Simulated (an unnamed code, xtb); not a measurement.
One start, two levels: Al(Me)2(OSiH3), start shape: trigonal planar.

```xyz
14

Al     0.0026    -0.3763     0.3323
C      1.6937    -1.4065     0.5531
H      2.3716    -0.9416     1.2766
H      2.2425    -1.4889    -0.3876
H      1.5109    -2.4222     0.9170
C     -1.5839    -0.8121     1.4574
H     -1.3175    -1.5175     2.2507
H     -2.3944    -1.2680     0.8836
H     -2.0124     0.0718     1.9351
O     -0.0865     0.8658    -0.8079
Si    -0.1042     2.0800    -1.8869
H      1.2277     2.1458    -2.4949
H     -0.4192     3.3053    -1.1484
H     -1.1311     1.7648    -2.8802
```
Charge 0, spin multiplicity 1.

With GFN2-xTB (xtb 6.7.1) the first stationary point (very flat minimum (lowest mode 8i cm⁻¹; its symmetry is not resolved)) lies 0.021 eV below the start; the intended bonds are there, in a shape that is trigonal planar; point group C1.

Task: What does PBE0/def2-TZVP, restricted (unnamed code) give from the same start?

Result: The same connectivity: the first stationary point (very flat minimum (lowest mode 8 cm⁻¹; its symmetry is not resolved)) lies 0.092 eV below the start; the intended bonds are there, in a shape that is trigonal planar; point group C1.
Bonds (Å): Al1–C2 1.948, Al1–C6 1.947, Al1–O10 1.694, C2–H3 1.096, C2–H4 1.093, C2–H5 1.094, C6–H7 1.093, C6–H8 1.096, C6–H9 1.094, O10–Si11 1.618, Si11–H12 1.489, Si11–H13 1.489, Si11–H14 1.489; angles (°): C2–Al1–C6 125.0, C2–Al1–O10 117.9, C6–Al1–O10 117.2, Al1–C2–H3 110.4, Al1–C2–H4 112.1, Al1–C2–H5 112.2, H3–C2–H4 106.9, H3–C2–H5 106.7, H4–C2–H5 108.3, Al1–C6–H7 112.7, Al1–C6–H8 110.6, Al1–C6–H9 111.4, H7–C6–H8 107.4, H7–C6–H9 108.1 (the first ones only).  Bonds are judged by distance (1.2 times the sum of covalent radii, 1.32 for bridging hydrogen, 1.5 where pieces are held stiffly; atoms across a flat four-ring of two O, N, S or halogen bridges, and doubly bridged s-block atoms, are not joined).
